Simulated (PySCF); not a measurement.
C₆H₁₁ClN (doublet state).
Structure used (GFN2-xTB), in Å, numbered top down from 1:
```
atom  x, y, z in Å
C1    -0.9768    1.3144   -0.4731
N2    -1.4075    0.0834   -0.0749
C3    -2.7893   -0.0772    0.3201
C4    -0.5929   -1.0129   -0.1287
Cl5   -1.4337   -2.5036   -0.5615
C6     0.7274   -1.0986    0.1065
C7     1.6129   -0.0203    0.6468
C8     2.7103    0.3544   -0.3514
H9    -1.6076    2.1596   -0.2972
H10   -0.0838    1.3973   -1.0525
H11   -3.1653    0.8737    0.6932
H12   -2.8704   -0.8272    1.1058
H13   -3.4061   -0.3905   -0.5271
H14    1.2090   -2.0466   -0.0773
H15    2.0881   -0.3940    1.5591
H16    1.0272    0.8619    0.9059
H17    3.2973   -0.5231   -0.6125
H18    2.2764    0.7569   -1.2638
H19    3.3750    1.1019    0.0752
```

The hyperfine couplings belong to this conformer and change with its torsions.

As a line formula: `[CH2]N(C)/C(Cl)=C\CC` [radical].

Method used: UKS B3LYP, pcH-1 on C Cl H N, non-relativistic, mean-field spin-orbit, GIAO in PySCF. The structure is a single GFN2-xTB conformer in the gas phase; no vibrational or solvent corrections. Couplings are sensitive to structure, and on GFN2-xTB geometries they can be far from those on DFT ones. The frame is twisted about the N2–C4 bond at this geometry (dihedral C3–N2–C4–Cl5 = 31°); couplings at other torsion angles weren't computed. The SCF solution wasn't tested for stability.

Q: The isotropic 13C couplings are +65.7, -18.5, +16.6, +13.6, -0.6 MHz. Assign them to C1; C3; C4; C6; C8.

A: 
```tsv
site	a_iso (MHz)	ρ(0) (bohr⁻³)	position	distance from C1 (Å)	spin population	largest |T| (MHz)
C1	+65.7	+0.0585	largest spin population	0.00	+0.83	129.1
C3	-0.6	-0.0006	2 bonds from C1	2.42	-0.01	2.2
C4	-18.5	-0.0165	2 bonds from C1	2.38	-0.07	10.9
C6	+16.6	+0.0148	3 bonds from C1	3.01	+0.19	28.1
C8	+13.6	+0.0121	5 bonds from C1	3.81	+0.01	1.7
```

Q: Match the computed a_iso(1H) values -53.7, -48.8, -8.5, +8.5, +3.5, +0.1 MHz (means over equivalent nuclei) with the sites H9; H10; H11/H12/H13; H14; H15/H16; H17/H18/H19.

A: 
```json
{"site": "H9", "a_iso (MHz)": "-53.7", "ρ(0) (bohr⁻³)": "-0.0120", "position": "α, 1 bond from C1", "distance from C1 (Å)": "1.07", "bound to": "C1", "spin population there": "+0.83", "largest |T| (MHz)": "32.2"}
{"site": "H10", "a_iso (MHz)": "-48.8", "ρ(0) (bohr⁻³)": "-0.0109", "position": "α, 1 bond from C1", "distance from C1 (Å)": "1.07", "bound to": "C1", "spin population there": "+0.83", "largest |T| (MHz)": "31.2"}
{"site": "H11/H12/H13", "a_iso (MHz)": "+8.5", "ρ(0) (bohr⁻³)": "+0.0019", "position": "γ, 3 bonds from C1", "distance from C1 (Å)": "2.92", "bound to": "C3", "spin population there": "-0.01", "largest |T| (MHz)": "5.5"}
{"site": "H14", "a_iso (MHz)": "-8.5", "ρ(0) (bohr⁻³)": "-0.0019", "position": "4 bonds from C1, on C6 of spin population +0.19", "distance from C1 (Å)": "4.03", "bound to": "C6", "spin population there": "+0.19", "largest |T| (MHz)": "8.3"}
{"site": "H15/H16", "a_iso (MHz)": "+3.5", "ρ(0) (bohr⁻³)": "+0.0008", "position": "5 bonds from C1", "distance from C1 (Å)": "3.26", "bound to": "C7", "spin population there": "-0.01", "largest |T| (MHz)": "6.3"}
{"site": "H17/H18/H19", "a_iso (MHz)": "+0.1", "ρ(0) (bohr⁻³)": "0.0000", "position": "6 bonds from C1", "distance from C1 (Å)": "4.15", "bound to": "C8", "spin population there": "+0.01", "largest |T| (MHz)": "2.2"}
```

ρ(0) is the spin density at the nucleus and T the dipolar tensor; a_iso includes a spin–orbit part; entries for several nuclei are means. The Mulliken spin populations are largest on C1 (+0.83), C6 (+0.19), N2 (+0.11) and C4 (-0.07). The positive populations add up to 1.16 and the negative ones to -0.16, together 2S = 1. The angles at C1 add up to 359.6°, so it is planar; its axial dipolar tensor and the negative couplings of its protons fit spin in a p orbital normal to that plane.

Examples of negative spin density at the nucleus (bohr⁻³): C4 (-0.0165), H9 (-0.0120) and H10 (-0.0109).

Means are taken over nuclei equivalent by connectivity, which assumes that they swap fast. H9 and H10 aren't averaged: C1 is flat or nearly so (angle sum 360°), and its turn about the short C1–N2 bond (1.36 Å) is taken as slow. The three 1H nuclei of mean +8.5 MHz run from 0.8 to 19.4 MHz in the frozen geometry. The 1H value of +3.5 MHz is a mean of couplings from 1.0 to 6.0 MHz in this one geometry, not an average over conformers.

Hardware: an Arm Neoverse V1 with one thread, shared host with 32 logical CPUs at a one-minute load of 35. Cost: 3.0 min wall (with the writing of density and orbital grids), 1.1 GiB resident at most.
